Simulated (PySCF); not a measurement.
Compound: Cu(NCMe)Br, C2H3BrCuN (singlet state).
Geometry (PBE0-D3(BJ)/def2-SVP, Å), atoms numbered from 1 in this order:
```
atom  x, y, z in Å
Cu1   -0.0120    0.0844   -2.7073
N2     0.0150    0.0057   -0.8551
C3     0.0269   -0.0279    0.2997
C4     0.0376   -0.0728    1.7455
H5     0.2946    0.9172    2.1496
H6     0.7793   -0.8067    2.0930
H7    -0.9555   -0.3641    2.1175
Br8   -0.0477    0.1784   -4.9266
```

The closed-shell ground state was solved at several levels (PySCF, density fitting, gas phase). The calculation is non-relativistic and has no spin–orbit coupling, an omission that weighs most on bromine.

```json
{"level": "PBE0/pcSseg-1 (pcSseg-2 on Cu)", "basis functions": "180", "total energy (Eh)": "-4346.5785", "HOMO (eV)": "-6.22", "LUMO (eV)": "-0.91", "gap (eV)": "5.31", "dipole (D)": "11.33"}
{"level": "B3LYP/pcSseg-1 (pcSseg-2 on Cu)", "basis functions": "180", "total energy (Eh)": "-4347.3748", "HOMO (eV)": "-5.94", "LUMO (eV)": "-1.13", "gap (eV)": "4.81", "dipole (D)": "11.04"}
{"level": "PBE/pcJ-1 (pcSseg-1 on Br, pcSseg-1 on Cu)", "basis functions": "197", "total energy (Eh)": "-4346.3119", "HOMO (eV)": "-4.99", "LUMO (eV)": "-1.80", "gap (eV)": "3.19", "dipole (D)": "10.24"}
{"level": "B3LYP/def2-SVPD", "basis functions": "159", "total energy (Eh)": "-4346.9768", "HOMO (eV)": "-6.19", "LUMO (eV)": "-1.31", "gap (eV)": "4.88", "dipole (D)": "11.31"}
```

Question: Estimate the row for PBE/pcSseg-1 (pcSseg-2 on Cu), a basis of 180 functions; the other rows only guide the guess.

Answer: Total energy -4346.5083 Eh, HOMO -5.07 eV, LUMO -1.82 eV, gap 3.25 eV, dipole 10.18 D.

Question: Over all these levels, which gives the widest orbital gap and which the narrowest?

Answer: PBE0/pcSseg-1 (pcSseg-2 on Cu) (global hybrid, 25 % exact exchange) has the widest, 5.31 eV, and PBE/pcJ-1 (pcSseg-1 on Br, pcSseg-1 on Cu) (GGA) the narrowest, 3.19 eV. Functional and basis both differ between the two, so the spread mixes both effects.

Question: In the pcSseg-1 (pcSseg-2 on Cu) basis, how does the gap go with the fixed share of exact exchange?

Answer: PBE (0 %) 3.25 eV; B3LYP (20 %) 4.81 eV; PBE0 (25 %) 5.31 eV. Each rise in the share widens the gap here.

Question: How far do the dipole and the HOMO energy spread over the levels?

Answer: The dipole runs from 10.18 to 11.33 D (mean 10.82 D) and the HOMO from -6.22 to -4.99 eV.

Timing: 5 timed runs behind this (inputs of 8 atoms) needed 38 to 63 s of wall time each (median 56 s), on one thread of Arm Neoverse N1. Among them: B3LYP/pcSseg-1 Cu:pcSseg-2 NMR shielding, 38 s; PBE/pcSseg-1 Cu:pcSseg-2 NMR shielding, 50 s; TDDFT B3LYP/def2-SVPD, 56 s; PBE0/pcSseg-1 Cu:pcSseg-2 NMR shielding, 59 s. Each time covers all that its run computed. The hosts were shared with other jobs.
